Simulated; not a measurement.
Species: the mendelevium ion Md3+. Configuration: [Rn] 5f12.

Method: Dirac Kohn-Sham, PBE, spin-unpolarised, spherical densities, finite nucleus; open shells fill j = l - 1/2 first; Fermi nuclear charge, rms radius 5.89 fm (estimated from 0.836 A^(1/3) + 0.57 fm); computed with a radial shooting solver on a logarithmic mesh with Libxc functionals.

Energy parts (hartree):
part                       energy
total                 -35809.4798
kinetic                46422.0150
electron-nucleus      -94733.4129
Hartree                13072.9505
exchange-correlation    -571.0324

Orbitals (lengths in bohr, moments of r in powers of bohr; <r^-3> diverges for s and p1/2):
| orbital | occ. | eigenvalue (hartree) | <r^2> | <r^4> | <1/r> | <r^-3> |
|---|---|---|---|---|---|---|
| 1s1/2 | 2 | -5357.853 | 0.0001990 | 1.174e-07 | 146.4 | - |
| 2s1/2 | 2 | -1038.931 | 0.002882 | 0.00001510 | 37.89 | - |
| 2p1/2 | 2 | -1006.843 | 0.001934 | 8.324e-06 | 37.99 | - |
| 2p3/2 | 4 | -780.5324 | 0.003088 | 0.00001881 | 25.42 | 49880 |
| 3s1/2 | 2 | -270.5722 | 0.01874 | 0.0005366 | 13.61 | - |
| 3p1/2 | 2 | -255.4950 | 0.01663 | 0.0004450 | 13.55 | - |
| 3p3/2 | 4 | -202.0918 | 0.02264 | 0.0008031 | 10.21 | 12900 |
| 3d3/2 | 4 | -178.3609 | 0.01678 | 0.0004956 | 10.11 | 2318 |
| 3d5/2 | 6 | -168.1811 | 0.01835 | 0.0005824 | 9.509 | 1678 |
| 4s1/2 | 2 | -73.27118 | 0.08529 | 0.01041 | 5.839 | - |
| 4p1/2 | 2 | -66.19851 | 0.08393 | 0.01031 | 5.737 | - |
| 4p3/2 | 4 | -51.63665 | 0.1094 | 0.01736 | 4.593 | 3585 |
| 4d3/2 | 4 | -40.47885 | 0.1062 | 0.01725 | 4.421 | 616.8 |
| 4d5/2 | 6 | -37.90855 | 0.1139 | 0.01976 | 4.209 | 433.0 |
| 4f5/2 | 6 | -23.20572 | 0.1025 | 0.01815 | 3.974 | 112.9 |
| 4f7/2 | 8 | -22.48744 | 0.1060 | 0.01935 | 3.894 | 104.2 |
| 5s1/2 | 2 | -17.72174 | 0.3468 | 0.1679 | 2.656 | - |
| 5p1/2 | 2 | -14.77327 | 0.3683 | 0.1925 | 2.546 | - |
| 5p3/2 | 4 | -10.96923 | 0.4807 | 0.3287 | 2.106 | 930.1 |
| 5d3/2 | 4 | -6.65180 | 0.5776 | 0.4998 | 1.888 | 137.8 |
| 5d5/2 | 6 | -6.09010 | 0.6234 | 0.5840 | 1.802 | 94.76 |
| 5f5/2 | 6 | -1.34567 | 1.259 | 3.191 | 1.302 | 13.79 |
| 5f7/2 | 6 | -1.26237 | 1.343 | 3.690 | 1.263 | 12.31 |
| 6s1/2 | 2 | -3.34445 | 1.660 | 3.954 | 1.110 | - |
| 6p1/2 | 2 | -2.44877 | 2.036 | 6.128 | 0.9913 | - |
| 6p3/2 | 4 | -1.83759 | 2.873 | 12.27 | 0.8058 | 139.2 |

The highest occupied level is 5f7/2 at -34.351 eV. The density falls to 0.001 e/bohr^3 at r = 3.30 bohr. The electron density at the nucleus is 1.328e+07 e/bohr^3.

Cost: the calculation behind this took 0.18 s on one thread (processor not recorded).
